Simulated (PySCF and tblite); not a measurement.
Values are calculated unless marked as measured or tabulated.
# C₅H₅BrOSi, numbered as in [O:1]=[CH:2][C:3]1=[CH:4][SiH2:5][C:6]([Br:7])=[CH:8]1: conformational analysis

Conformers came from 60 starts (ETKDG, MMFF94s, GFN2-xTB); geometries are GFN2-xTB. Weights use B3LYP-D3(BJ)/def2-SVP (IEF-PCM, acetonitrile) energies plus GFN2-xTB zero-point and thermal terms (modes under about 100 cm⁻¹ blended into free rotors). Symmetry numbers and mirror images are counted. Conformers within 2.5 kcal/mol (GFN2-xTB free energy) were kept, 3 at most. GIAO shieldings: mPW1PW91/pcSseg-1 (IEF-PCM, acetonitrile). Shifts are against TMS (¹H), TMS (¹³C), TMS (²⁹Si) at the same level. Run with PySCF (density fitting) and tblite.

Torsions listed: O1–C2–C3–C4. The 5-ring runs over atoms 3–4–5–6–8.

```
conformer              shape  symmetry  E(GFN2) kcal/mol  E(DFT) kcal/mol  G(298.15 K) kcal/mol  weight %  dipole D
        1  5-ring flat; 180°        Cs              0.00             0.00                  0.00      98.1      4.58
        2    5-ring flat; 0°        Cs              0.10             2.41                  2.34       1.9      1.75
```

Weights (%) against temperature:

| T (K) | 1 | 2 | S(mix) cal/mol/K |
| --- | --- | --- | --- |
| 250 | 99.1 | 0.9 | 0.10 |
| 298.15 | 98.1 | 1.9 | 0.19 |
| 350 | 96.6 | 3.4 | 0.29 |

Averaged shifts at 298.15 K. ¹H: 9.82 (H2, 1H), 7.75 (H8, 1H), 7.57 (H4, 1H), 4.89 (H5, 2H) ppm. ¹³C: 197.8 (C2), 164.4 (C3), 163.0 (C4), 153.9 (C8), 151.2 (C6) ppm. ²⁹Si: -36.3 (Si5) ppm.

Coordinates of conformer 1 (Å):

```xyz
13

O     2.951    1.020    0.177
C     2.297    0.010    0.138
C     0.833   -0.053    0.050
C     0.139   -1.211    0.008
Si   -1.711   -0.853   -0.105
C    -1.270    0.998   -0.079
Br   -2.499    2.435   -0.155
C     0.052    1.181    0.002
H     2.778   -0.989    0.168
H     0.635   -2.167    0.038
H    -2.461   -1.250    1.082
H    -2.310   -1.252   -1.375
H     0.561    2.131    0.033
```

Spin–orbit effects of the heavy atoms on shieldings are missing. At a carbon that bears Br the missing effect is some 10 ppm, beside I tens of ppm. Unscaled ²⁹Si shifts at such levels can be off by tens of ppm; differences between conformers or isomers are more reliable. Shifts are unscaled: against experiment ¹³C can be off by 15 ppm or more and ¹H by 0.8 ppm.

Search and properties took 2.2 min on 1 thread of Intel Xeon Platinum 8259CL @ 2.50GHz, on a host shared with other jobs (rough), launched as `OMP_NUM_THREADS=1 python ens_run.py task.json out`.
